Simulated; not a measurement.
C₇H₂₀GaN⁻, that is Ga(NH2tBu)Me3 with one electron more. The state is a doublet with charge -1. Geometry PBE-D4/def2-SVP, that of the neutral singlet.

```xyz
29

Ga   -0.281    1.523   -0.810
N     0.169   -0.631   -0.570
C     0.269   -1.424    0.696
C     0.550   -2.898    0.358
C     1.415   -0.842    1.532
C    -1.064   -1.295    1.444
H    -0.548   -1.056   -1.177
H     1.050   -0.728   -1.099
H    -0.264   -3.330   -0.261
H     0.631   -3.509    1.280
H     1.504   -3.006   -0.201
H     2.380   -0.897    0.985
H     1.227    0.218    1.785
H     1.529   -1.415    2.473
H    -1.275   -0.240    1.704
H    -1.909   -1.668    0.828
H    -1.037   -1.890    2.378
C     1.179    2.455    0.201
H     2.180    2.015    0.012
H     1.012    2.471    1.299
H     1.227    3.514   -0.132
C    -2.169    1.679   -0.151
H    -2.623    2.603   -0.569
H    -2.245    1.754    0.954
H    -2.809    0.833   -0.480
C    -0.056    1.439   -2.810
H    -0.765    0.735   -3.297
H     0.973    1.152   -3.119
H    -0.250    2.438   -3.253
```

At PBE-D4/def2-TZVP, PBE0-D4/def2-TZVP the highest occupied level of the charge -1 doublet lies above zero (up to 2.74 eV). By energy differences it is unbound by 1.01 eV (vertical, to the charge 0 singlet, at PBE-D4/def2-TZVP) and held by the finite basis.

Question: Estimate the α-spin orbital energies around the gap (eV) with PBE-D4/def2-TZVP, PBE0-D4/def2-TZVP.

Answer: 
```
orbital  PBE-D4/def2-TZVP  PBE0-D4/def2-TZVP
 HOMO−5             -4.61              -5.98
 HOMO−4             -4.53              -5.87
 HOMO−3             -2.98              -4.30
 HOMO−2             -2.13              -3.37
 HOMO−1             -2.07              -3.29
   HOMO              2.74               2.53
   LUMO              3.59               4.24
 LUMO+1              3.95               4.60
 LUMO+2              4.00               4.67
 LUMO+3              4.38               5.16
 LUMO+4              4.50               5.30
 LUMO+5              4.72               5.51
 β HOMO             -2.05              -3.27
 β LUMO              3.05               3.83
```

Wall-clock times with 29 atoms in the input: PBE-D4/def2-TZVP single point, 18 s; PBE0-D4/def2-TZVP single point, 35 s. They ran on 4 threads of Arm Neoverse V2. Launch command: `dft run in.yaml --threads 4 --pin off --events-out ev --progress --plain --max-ram 6963MiB`. Each time covers all that its run computed. The hosts were shared, so the times are rough. The program was a development build.
